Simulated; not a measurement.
Ra I, configuration [Rn] 7s2.

Method: Dirac Kohn-Sham, relativistic LDA (MacDonald-Vosko exchange, VWN5 correlation), spin-unpolarised, spherical densities, finite nucleus; Fermi nuclear charge, rms radius 5.7211 fm; computed with a radial shooting solver on a logarithmic mesh with Libxc functionals.

Energy parts (Ry):
part                        energy
total                  -49937.4081
kinetic                 59479.6031
electron-nucleus      -127545.1301
Hartree                 18869.4727
exchange-correlation     -741.3538

Orbitals (lengths in bohr, moments of r in powers of bohr):
orbital,occ.,eigenvalue (Ry),<r^2>,small-component weight
1s1/2,2,-7578.319,0.0002994,1.14e-01
2s1/2,2,-1392.896,0.004438,2.66e-02
2p1/2,2,-1342.881,0.003083,2.68e-02
2p3/2,4,-1120.271,0.004251,2.31e-02
3s1/2,2,-345.6976,0.02866,9.09e-03
3p1/2,2,-322.6610,0.02583,9.05e-03
3p3/2,4,-271.9273,0.03201,7.96e-03
3d3/2,4,-234.3473,0.02413,7.86e-03
3d5/2,6,-223.7561,0.02579,7.58e-03
4s1/2,2,-84.73774,0.1345,3.24e-03
4p1/2,2,-74.44181,0.1348,3.14e-03
4p3/2,4,-61.49856,0.1637,2.72e-03
4d3/2,4,-44.76718,0.1652,2.52e-03
4d5/2,6,-42.34807,0.1747,2.41e-03
4f5/2,6,-20.33885,0.1749,2.07e-03
4f7/2,8,-19.73459,0.1800,2.03e-03
5s1/2,2,-17.64543,0.6028,9.85e-04
5p1/2,2,-13.79255,0.6652,8.95e-04
5p3/2,4,-10.93042,0.8134,7.54e-04
5d3/2,4,-5.31311,1.094,5.68e-04
5d5/2,6,-4.90489,1.165,5.37e-04
6s1/2,2,-2.55690,3.158,2.18e-04
6p1/2,2,-1.53352,4.149,1.66e-04
6p3/2,4,-1.11897,5.379,1.29e-04
7s1/2,2,-0.25049,24.92,2.64e-05
6d3/2,0,-0.11808,20.00,3.63e-05
7p1/2,0,-0.10044,43.51,1.44e-05
6d5/2,0,-0.10027,22.66,3.17e-05
7p3/2,0,-0.07096,56.00,1.14e-05

The highest occupied level is 7s1/2 at -3.408 eV. The density falls to 0.001 e/bohr^3 at r = 5.50 bohr. Summed over all electrons, <r^2> = 109.0 bohr^2, which gives a Langevin (diamagnetic) susceptibility term of -86.4 x 10^-6 cm^3/mol.

The calculation behind this took 0.18 s of wall time on one thread (processor not recorded).
